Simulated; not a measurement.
A set of 12 reactions (ligand exchange), with CCSD(T)/CBS values in kJ/mol:

```csv
reaction,ΔE
`[SiH3]C=S` + `[OH][GeH2][SH]` → `[SiH3][O][GeH2][SH]` + `C=S`,-103.6
`[BH2][SnH2][OH]` + `C[SiH2]N` → `BN[SiH2]C` + `[OH][SnH3]`,-152.0
`[OH][Ga]([SH])[SiH2]F` + CH₃OH → `C[O][Ga]([OH])[SH]` + `F[SiH3]`,-44.5
`[CH3][GeH2][F]` + HI → `[F][GeH2][I]` + CH₄,-91.1
`N[SiH2]B(O)Cl` + `OCO` → `N[SiH2]OCO` + `OBCl`,-129.7
`C[CH2][InH2]` + `O[SiH3]` → `[SiH3][O][InH2]` + `CC`,-98.5
`B[Si](F)(F)F` + `F[Si](F)(F)S` → `F[Si](F)(F)S[Si](F)(F)F` + BH₃,-70.6
`N/[C]([AlH2])=C\C=O` + `[OH][AlH2]` → `[AlH2][O][AlH2]` + `N/C=C/C=O`,-172.6
`[Cl][Ga]([Cl])[Br]` + H–F → `[F][Ga]([Cl])[Cl]` + HBr,51.9
`[F][In]([F])[O][SiH3]` + `SC1CO1` → `[SiH3]SC1CO1` + `[OH][In]([F])[F]`,38.6
`BN([SiH3])[SiH3]` + `BO` → `BO[SiH3]` + `BN[SiH3]`,-40.0
`[OH][SnH2][SH]` + H–F → `[OH][SnH2][F]` + H₂S,5.8
```

Program: an electronic-structure code. Geometries: PBE0-D4/def2-TZVP. ΔE: electronic, gas phase. CCSD(T)/CBS is the MP2 limit (def2-TZVPP, def2-QZVPP) plus CCSD(T) − MP2 in def2-TZVPP, frozen cores. This one scheme is used for every species. Double bonds are as drawn, so ΔE can hold a change between cis and trans. Functionals use def2-TZVPP. Elements past krypton have def2 core potentials. For Br, Ga, Ge, I, In, Sn outer-core shells are correlated without core-valence functions, which leaves a few kJ/mol of doubt a bond. Scalar relativity is left out up to krypton. Each species was taken in one conformer, which may not be the lowest.

(1) Give the mean, mean absolute and largest difference (level minus CCSD(T)/CBS, kJ/mol) for: PBE-D4, r2SCAN-D4, ωB97X-V, ωB97M-V, B2PLYP, r2SCAN, PBE0, HF/def2-TZVPP, SCS-MP2/def2-TZVPP, CCSD(T)/def2-TZVPP, HF/def2-QZVPP, MP2/def2-QZVPP, HF/CBS(def2), MP2/CBS(def2). (Best estimate.)

The largest T1 diagnostic in the set is 0.018, for `[OH][In]([F])[F]` (customary mark 0.02).

CCSD(T)/CBS is a level of theory with its own doubt, and the functionals carry their triple-zeta basis error, so these figures describe this set and don't rank the functionals.

Results:

(1) The calculation gave: 
```tsv
level	mean	mean absolute	largest
PBE-D4	4.1	10.3	-20.8
r2SCAN-D4	-3.2	5.1	-9.3
ωB97X-V	-2.5	3.1	-11.8
ωB97M-V	-2.3	3.5	-8.2
B2PLYP	-4.2	5.4	-10.9
r2SCAN	-3.2	5.3	-10.2
PBE0	2.9	6.7	16.1
HF/def2-TZVPP	-9.6	14.3	-25.4
SCS-MP2/def2-TZVPP	-4.5	5.6	-14.9
CCSD(T)/def2-TZVPP	-0.7	3.0	-6.8
HF/def2-QZVPP	-10.7	15.7	-27.3
MP2/def2-QZVPP	-2.8	4.4	-10.0
HF/CBS(def2)	-10.9	15.9	-27.5
MP2/CBS(def2)	-2.1	4.5	-10.1
```

Wall-clock times of runs on species here (2 to 12 atoms): PBE-D4/def2-TZVPP single point (47 runs), 0.2 to 4.8 s each on 2 to 4 threads, plus one NVIDIA H100 GPU for one of the runs; B97M-V/def2-TZVPP single point (40 runs), 0.45 to 20 s each on 2 to 4 threads, plus one NVIDIA H100 GPU for one of the runs; MP2/def2-QZVPP single point (29 runs), 3.3 to 43 s each on 2 to 4 threads, plus one NVIDIA H100 GPU for 2 of the runs; PBE0-D4/def2-TZVP vibrational analysis (40 runs), 1.2 s to 3.8 min each on 2 to 4 threads, plus one NVIDIA H100 GPU for one of the runs. They ran on various AMD EPYC, Arm Neoverse and Intel Xeon processors (where recorded). Some hosts and some GPUs were shared with other jobs. The program was a development build.
